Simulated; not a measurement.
CH5BCl2O, singlet: harmonic vibrations.

Input (in.yaml):

```yaml
crystal:
  periodic: [false, false, false]
  atoms:
    - {symbol: B, position_ang: [-0.850815, 0.524850, -1.481867]}
    - {symbol: O, position_ang: [0.364164, 0.959281, -1.845815]}
    - {symbol: Cl, position_ang: [-1.394515, -1.106392, -1.866320]}
    - {symbol: Cl, position_ang: [-1.909728, 1.611080, -0.619284]}
    - {symbol: H, position_ang: [1.133368, 0.252622, 1.008039]}
    - {symbol: C, position_ang: [0.582291, -0.457218, 1.624914]}
    - {symbol: H, position_ang: [0.880783, 0.297402, -2.315285]}
    - {symbol: H, position_ang: [1.238249, -0.845963, 2.403437]}
    - {symbol: H, position_ang: [0.224400, -1.282857, 1.009510]}
    - {symbol: H, position_ang: [-0.268097, 0.047195, 2.082669]}
basis:
  gaussian: {orbitals: def2-TZVP}
hamiltonian: {xc: pbe0, dispersion: d4}
phonons: {temperatures: {t_min: 298.15, t_max: 900, t_step: 200}}
```

Run by:

```bash
dft run in.yaml --threads 4 --pin off --events-out ev --progress --plain --max-ram 9574MiB
```

Output of the program:

```
Functional definition: PBE0
  name "PBE0"
  cite "Adamo & Barone, J. Chem. Phys. 110, 6158 (1999) doi:10.1063/1.478522"
  cite "Perdew, Burke & Ernzerhof, Phys. Rev. Lett. 77, 3865 (1996) doi:10.1103/PhysRevLett.77.3865"
  parent pbe
  parameter a = 0.25
  parameter kappa = 0.804
  parameter beta = 0.06672455060314922
  exchange = (1 - a)*pbe_x(kappa = kappa, mu = beta*pi^2/3) + a*exact_x
  correlation = pbe_c(beta = beta)
1256 factors; their error is unknown
mean field evaluation 1: about -28872.3072 eV, gradient 6.6e1 eV
mean field evaluation 2: about -28864.6147 eV, gradient 9.1e1 eV
mean field evaluation 4: about -28880.5820 eV, gradient 2.9e0 eV
mean field evaluation 8: about -28880.6007 eV, gradient 6.4e-2 eV
mean field evaluation 16: about -28880.6746 eV, gradient 1.4e-5 eV
mean field -28880.67461586 eV, -1061.3452161086 hartree, gradient 1.4e-5 eV, S^2 0.000000; 0 other end points of the search recorded, 0 dependent functions left out
the calculation of the forces begins
reference -28880.67464772 eV, -1061.3452172793 hartree; 29, 29 occupied and 168, 168 virtual orbitals, 1256 factors
these checks for a lower state are left out or cut short: stability, starts, cluster_reference, orbital_swaps, neighbouring_geometries, increment
1256 factors; their error is unknown
WARN: phonons: 3 modes above zero are rigid motions of the cell's bodies and no vibrations: the zero-point energy, free energy, entropy and heat capacity leave them out. With what each would have added to F at 898 K, by the weight of its row in the mesh: 1.70 cm⁻¹ (-0.457 eV; rigid weight 0.990, of which rotation 0.990), 2.03 cm⁻¹ (-0.443 eV; rigid weight 0.996, of which rotation 0.996), 3.03 cm⁻¹ (-0.412 eV; rigid weight 0.999, of which rotation 0.999). A body is a set of atoms that hang together within twice the van der Waals contact; here: 10 atoms, out of reach of every periodic image. What nothing holds moves and turns at no cost, which is at zero frequency: what stands here is left by the forces on the atoms, the periodic images, the SCF threshold and the grid, and changes its size and its sign with the last two. The forces' share comes down as the geometry is relaxed further. 6 modes above zero would be rigid motions if what is in doubt were free, and are counted in the zero-point energy, free energy, entropy and heat capacity. With what each adds to F at 898 K, by the weight of its row in the mesh: 19.80 cm⁻¹ (-0.267 eV; rigid weight 1.000, of which rotation 0.702), 37.02 cm⁻¹ (-0.219 eV; rigid weight 1.000, of which rotation 0.689), 46.56 cm⁻¹ (-0.201 eV; rigid weight 1.000, of which rotation 0.801), 53.70 cm⁻¹ (-0.190 eV; rigid weight 1.000, of which rotation 0.985), 69.38 cm⁻¹ (-0.170 eV; rigid weight 1.000, of which rotation 0.116), 101.11 cm⁻¹ (-0.141 eV; rigid weight 1.000, of which rotation 0.992). The body of 10 atoms, out of reach of every periodic image, is 2 pieces, each of atoms that hang together within van der Waals contact, which lie beyond contact and within twice that of one another (atoms 0 and 5, taken in the periodic images in which they do not hang together, stand 3.56 Å apart and are out of reach from 6.80 Å). If the pieces are bound to each other, these are vibrations of the whole and the sums are right; if not, set them further apart, from one another and from their images. Atoms are counted from 0 in the run's list of atoms, and not in a supercell that the run derives from it; the header of the second-order force-constant file, where the run writes one, gives the list as its `site` lines. If the cell is meant as a crystal, declare phonons.rigid_motions: translations: the three translations of the whole cell alone are then left out, and nothing is said of the modes in doubt. The least rigid weight left out is 0.99007 and the largest kept is 0.01309.
Total energy: -28880.84223163 eV, -1061.3513758743 hartree
Atom 0 at    -0.850815     0.524850    -1.481867 Å, force    -0.001746     0.002599     0.000079 eV/Å
Atom 1 at     0.364164     0.959281    -1.845815 Å, force     0.002749    -0.001668    -0.001311 eV/Å
Atom 2 at    -1.394515    -1.106392    -1.866320 Å, force    -0.000424    -0.001263     0.000320 eV/Å
Atom 3 at    -1.909728     1.611080    -0.619284 Å, force     0.000753    -0.000750    -0.000238 eV/Å
Atom 4 at     1.133368     0.252622     1.008039 Å, force    -0.001847    -0.002376     0.000433 eV/Å
Atom 5 at     0.582291    -0.457218     1.624914 Å, force    -0.000014     0.000640     0.003596 eV/Å
Atom 6 at     0.880783     0.297402    -2.315285 Å, force    -0.001910     0.001484     0.001416 eV/Å
Atom 7 at     1.238249    -0.845963     2.403437 Å, force    -0.003009     0.001732    -0.001190 eV/Å
Atom 8 at     0.224400    -1.282857     1.009510 Å, force     0.001965     0.001932    -0.000548 eV/Å
Atom 9 at    -0.268097     0.047195     2.082669 Å, force     0.003484    -0.002329    -0.002557 eV/Å
Dipole moment:     0.273526    -0.172446    -0.169224 e Å
Vibrations: 19.80 37.02 46.56 53.70 69.38 101.11 264.76 354.71 503.75 565.43 580.13 866.61 1128.61 1324.04 1328.89 1329.81 1381.57 1552.21 1552.38 3044.73 3163.95 3165.66 3169.30 3869.38 cm⁻¹, zero-point energy 1.827124 eV

[the SCF lines of later steps are left out]
```

The lines “mean field evaluation” count trial sets of orbitals through the whole run, from several starts and some on an approximate energy, so they need not fall steadily or lie above the final value.

Hardware: 4 CPU threads of an Intel Xeon, shared host. Wall time about 5.9 min.
